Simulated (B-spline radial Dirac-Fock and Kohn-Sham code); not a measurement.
## Relativistic shifts of the levels of Np²³⁺

System: Np²³⁺, 1s2 2s2 2p6 3s2 3p6 3d10 4s2 4p6 4d10 4f14 5s2 5p6 5d2.

Both columns are ΔSCF binding energies of the configuration average from an atomic code on a B-spline grid: non-relativistic Hartree-Fock with a point nucleus, and Dirac-Fock with a finite nucleus and the Coulomb interaction alone, averaged over the two j levels with weights 2j+1.

```tsv
shell	Hartree-Fock (eV)	Dirac-Fock (eV)	shift (eV)	shift (%)
1s	103905.1	120002.6	+16097.43	+15.49
2s	18657.7	23111.0	+4453.30	+23.87
2p	18050.2	19587.6	+1537.36	+8.52
3s	5181.0	6332.6	+1151.60	+22.23
3p	4884.5	5328.7	+444.22	+9.09
3d	4336.5	4310.2	-26.37	-0.61
4s	1741.0	2060.0	+318.95	+18.32
4p	1602.1	1721.3	+119.25	+7.44
4d	1344.2	1336.0	-8.24	-0.61
4f	988.4	952.1	-36.32	-3.67
5s	755.6	847.2	+91.67	+12.13
5p	692.2	725.2	+32.99	+4.77
5d	591.2	588.6	-2.60	-0.44
```

Relativity binds 1s, 2s, 2p, 3s, 3p, 4s, 4p, 5s, 5p more strongly, among those listed most of all 2s in relative terms, and 3d, 4d, 4f, 5d more weakly, because the contracted s and p shells screen the nucleus better.

Values without a named source are computed, but for edge energies of neutral atoms, which are taken from tables.
